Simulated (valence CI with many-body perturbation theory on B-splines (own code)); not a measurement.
## Cm⁸³⁺: electric-dipole lines

Calculated by valence CI with perturbative core correlation (CI+MBPT): three valence electrons over a frozen Dirac-Fock core [Ne], a basis of 11 s, 11 p, 9 d, 7 f, 5 g, 2 h, 1 i functions for each j, with the one-electron correlation potential Σ1, the two-electron term Σ2, the three-electron term Σ3, Breit, model QED; selected CI, second order for the rest (own B-spline code, finite nucleus).

The last digits are not significant, and no measured levels were compared; by estimate large intervals hold to a few tenths of a per cent, small ones and those within an open d or f shell to about a per cent.

Lines 151 to 200 of 269 in falling wavelength, among levels below 286.62 Ry, chosen from the strongest by gf and those to the six lowest levels. Wavelengths and rates use the calculated energies. Electric multipoles are in the length gauge, E1 and E2 with the static RPA response of the core. Weak lines are less certain than strong ones. Lines between different terms over intervals too small for the method are left out, as are lines whose strength nearly cancels. The highest levels of a list are the least certain.

Levels are named by their leading jj configuration (3d3/2^4 stands for four electrons in 3d with j = 3/2), which in mixed levels can hold well under half, so a name can repeat and another be missing. Letters in brackets count levels of one name in rising energy.

| λ vac (Å) | Upper | Lower | A (s⁻¹) | S (a.u.) with core polarisation | S without |
| --- | --- | --- | --- | --- | --- |
| 7.749 | (3s 3p3/2 3d3/2) J=5/2 [a] | (3s 3p1/2 3p3/2) J=3/2 [a] | 2.90e+12 | 4.00e-03 | 4.05e-03 |
| 7.743 | (3s 3p3/2 3d5/2) J=3/2 [b] | (3s^2 3d5/2) J=5/2 | 3.08e+13 | 2.83e-02 | 2.86e-02 |
| 7.739 | (3s 3d3/2^2) J=3/2 | (3s 3p1/2 3d3/2) J=1/2 | 2.64e+13 | 2.42e-02 | 2.45e-02 |
| 7.735 | (3p1/2 3p3/2 3d5/2) J=7/2 [b] | (3s 3p1/2 3d5/2) J=5/2 [a] | 6.95e+12 | 1.27e-02 | 1.29e-02 |
| 7.732 | (3s 3p3/2 3d5/2) J=5/2 [b] | (3s^2 3d5/2) J=5/2 | 2.85e+13 | 3.90e-02 | 3.95e-02 |
| 7.728 | (3s 3d3/2^2) J=5/2 | (3s 3p1/2 3d3/2) J=3/2 [b] | 4.37e+13 | 5.97e-02 | 6.05e-02 |
| 7.727 | (3p1/2 3p3/2 3d3/2) J=1/2 [a] | (3s 3p1/2 3d3/2) J=3/2 [a] | 2.14e+13 | 9.76e-03 | 9.87e-03 |
| 7.723 | (3s 3d3/2 3d5/2) J=5/2 [a] | (3s 3p1/2 3d5/2) J=7/2 | 2.95e+12 | 4.02e-03 | 4.07e-03 |
| 7.719 | (3s 3p3/2^2) J=3/2 | (3s^2 3p3/2) J=3/2 | 4.96e+13 | 4.50e-02 | 4.55e-02 |
| 7.715 | (3s 3p3/2 3d3/2) J=3/2 [a] | (3s 3p1/2 3p3/2) J=5/2 | 9.82e+11 | 8.90e-04 | 9.02e-04 |
| 7.697 | (3p1/2 3p3/2 3d5/2) J=5/2 [b] | (3s 3p1/2 3d5/2) J=5/2 [a] | 8.29e+12 | 1.12e-02 | 1.13e-02 |
| 7.693 | (3p1/2 3p3/2 3d3/2) J=3/2 [b] | (3p1/2^2 3p3/2) J=3/2 | 1.08e+13 | 9.73e-03 | 9.85e-03 |
| 7.687 | (3p1/2 3p3/2 3d3/2) J=5/2 [b] | (3s 3p1/2 3d3/2) J=5/2 | 9.35e+12 | 1.26e-02 | 1.27e-02 |
| 7.683 | (3s 3d3/2 3d5/2) J=7/2 [a] | (3s 3p1/2 3d5/2) J=7/2 | 1.84e+13 | 3.30e-02 | 3.34e-02 |
| 7.682 | (3p1/2 3p3/2^2) J=3/2 | (3s 3p1/2 3p3/2) J=3/2 [a] | 7.25e+12 | 6.49e-03 | 6.56e-03 |
| 7.676 | (3s 3p3/2 3d3/2) J=7/2 | (3s 3p1/2 3p3/2) J=5/2 | 1.82e+13 | 3.25e-02 | 3.29e-02 |
| 7.675 | (3p1/2 3p3/2 3d3/2) J=5/2 [b] | (3p1/2^2 3p3/2) J=3/2 | 9.40e+12 | 1.26e-02 | 1.27e-02 |
| 7.668 | (3s 3p3/2 3d3/2) J=3/2 [b] | (3s 3p1/2 3p3/2) J=1/2 | 1.74e+13 | 1.55e-02 | 1.57e-02 |
| 7.652 | (3s 3p3/2 3d3/2) J=5/2 [b] | (3s 3p1/2 3p3/2) J=5/2 | 2.50e+13 | 3.31e-02 | 3.35e-02 |
| 7.648 | (3p1/2 3p3/2 3d3/2) J=1/2 [b] | (3p1/2^2 3p3/2) J=3/2 | 1.60e+13 | 7.05e-03 | 7.14e-03 |
| 7.633 | (3s 3d3/2 3d5/2) J=5/2 [b] | (3s 3p1/2 3d5/2) J=3/2 | 1.28e+13 | 1.69e-02 | 1.71e-02 |
| 7.629 | (3s 3p1/2 3d3/2) J=1/2 | (3s 3p1/2^2) J=1/2 | 2.53e+13 | 1.11e-02 | 1.12e-02 |
| 7.618 | (3s 3d3/2 3d5/2) J=5/2 [a] | (3s 3p1/2 3d5/2) J=5/2 [a] | 1.61e+13 | 2.11e-02 | 2.13e-02 |
| 7.616 | (3s 3d3/2 3d5/2) J=7/2 [b] | (3s 3p1/2 3d5/2) J=5/2 [b] | 2.50e+13 | 4.36e-02 | 4.41e-02 |
| 7.613 | (3p1/2 3d3/2^2) J=1/2 | (3p1/2^2 3d3/2) J=3/2 | 1.94e+13 | 8.47e-03 | 8.58e-03 |
| 7.613 | (3s 3d3/2 3d5/2) J=5/2 [b] | (3s 3p1/2 3d5/2) J=5/2 [b] | 1.89e+13 | 2.47e-02 | 2.49e-02 |
| 7.609 | (3s 3d3/2^2) J=1/2 | (3s 3p1/2 3d3/2) J=3/2 [b] | 3.30e+13 | 1.43e-02 | 1.45e-02 |
| 7.609 | (3p1/2 3d3/2^2) J=3/2 | (3p1/2^2 3d3/2) J=3/2 | 3.79e+13 | 3.29e-02 | 3.33e-02 |
| 7.603 | (3p1/2 3p3/2 3d5/2) J=3/2 [b] | (3s 3p1/2 3d5/2) J=5/2 [a] | 5.66e+12 | 4.92e-03 | 4.97e-03 |
| 7.601 | (3s 3p3/2 3d3/2) J=1/2 [a] | (3s 3p1/2 3p3/2) J=3/2 [a] | 1.83e+13 | 7.95e-03 | 8.05e-03 |
| 7.593 | (3s 3d3/2 3d5/2) J=9/2 | (3s 3p1/2 3d5/2) J=7/2 | 3.23e+13 | 6.98e-02 | 7.06e-02 |
| 7.590 | (3s 3p3/2 3d3/2) J=3/2 [a] | (3s 3p1/2 3p3/2) J=3/2 [a] | 3.19e+13 | 2.76e-02 | 2.79e-02 |
| 7.583 | (3s 3d3/2 3d5/2) J=3/2 [b] | (3s 3p1/2 3d5/2) J=3/2 | 2.34e+13 | 2.02e-02 | 2.04e-02 |
| 7.579 | (3s 3d3/2 3d5/2) J=7/2 [a] | (3s 3p1/2 3d5/2) J=5/2 [a] | 6.24e+12 | 1.07e-02 | 1.09e-02 |
| 7.573 | (3s 3p3/2 3d3/2) J=3/2 [b] | (3s 3p1/2 3p3/2) J=3/2 [b] | 2.68e+13 | 2.30e-02 | 2.33e-02 |
| 7.572 | (3s 3d3/2 3d5/2) J=3/2 [a] | (3s 3p1/2 3d5/2) J=5/2 [a] | 1.70e+13 | 1.46e-02 | 1.48e-02 |
| 7.568 | (3p1/2 3p3/2 3d3/2) J=3/2 [b] | (3s 3p1/2 3d3/2) J=3/2 [a] | 2.24e+13 | 1.91e-02 | 1.94e-02 |
| 7.564 | (3s 3d3/2 3d5/2) J=3/2 [b] | (3s 3p1/2 3d5/2) J=5/2 [b] | 1.30e+13 | 1.11e-02 | 1.12e-02 |
| 7.556 | (3p1/2 3p3/2^2) J=1/2 | (3s 3p1/2 3p3/2) J=3/2 [a] | 6.24e+11 | 2.66e-04 | 2.69e-04 |
| 7.550 | (3s 3d3/2 3d5/2) J=7/2 [b] | (3s 3p1/2 3d5/2) J=7/2 | 3.63e+12 | 6.18e-03 | 6.25e-03 |
| 7.547 | (3s 3d3/2 3d5/2) J=5/2 [b] | (3s 3p1/2 3d5/2) J=7/2 | 2.18e+12 | 2.77e-03 | 2.81e-03 |
| 7.546 | (3s 3p1/2 3d3/2) J=3/2 [b] | (3s 3p1/2^2) J=1/2 | 4.59e+13 | 3.90e-02 | 3.94e-02 |
| 7.544 | (3s 3p3/2 3d3/2) J=1/2 [b] | (3s 3p1/2 3p3/2) J=1/2 | 3.00e+13 | 1.27e-02 | 1.29e-02 |
| 7.540 | (3s 3d3/2^2) J=3/2 | (3p1/2^2 3p3/2) J=3/2 | 2.22e+13 | 1.88e-02 | 1.90e-02 |
| 7.534 | (3s^2 3d3/2) J=3/2 | (3s^2 3p1/2) J=1/2 | 4.73e+13 | 4.00e-02 | 4.04e-02 |
| 7.529 | (3s 3p3/2 3d3/2) J=5/2 [b] | (3s 3p1/2 3p3/2) J=3/2 [a] | 5.12e+12 | 6.47e-03 | 6.55e-03 |
| 7.527 | (3s 3d3/2 3d5/2) J=1/2 | (3s 3p1/2 3d5/2) J=3/2 | 3.96e+13 | 1.67e-02 | 1.69e-02 |
| 7.526 | (3s 3d3/2^2) J=1/2 | (3s 3p1/2 3d3/2) J=1/2 | 2.90e+13 | 1.22e-02 | 1.24e-02 |
| 7.506 | (3s 3p3/2 3d3/2) J=5/2 [c] | (3s 3p1/2 3p3/2) J=3/2 [b] | 4.82e+12 | 6.04e-03 | 6.12e-03 |
| 7.472 | (3s 3p3/2 3d3/2) J=3/2 [b] | (3s 3p1/2 3p3/2) J=5/2 | 1.46e+08 | 1.21e-07 | 1.19e-07 |

The run behind this took 78 s of wall time on one thread of Arm Neoverse V2. The host was shared with other jobs, which can slow a run.
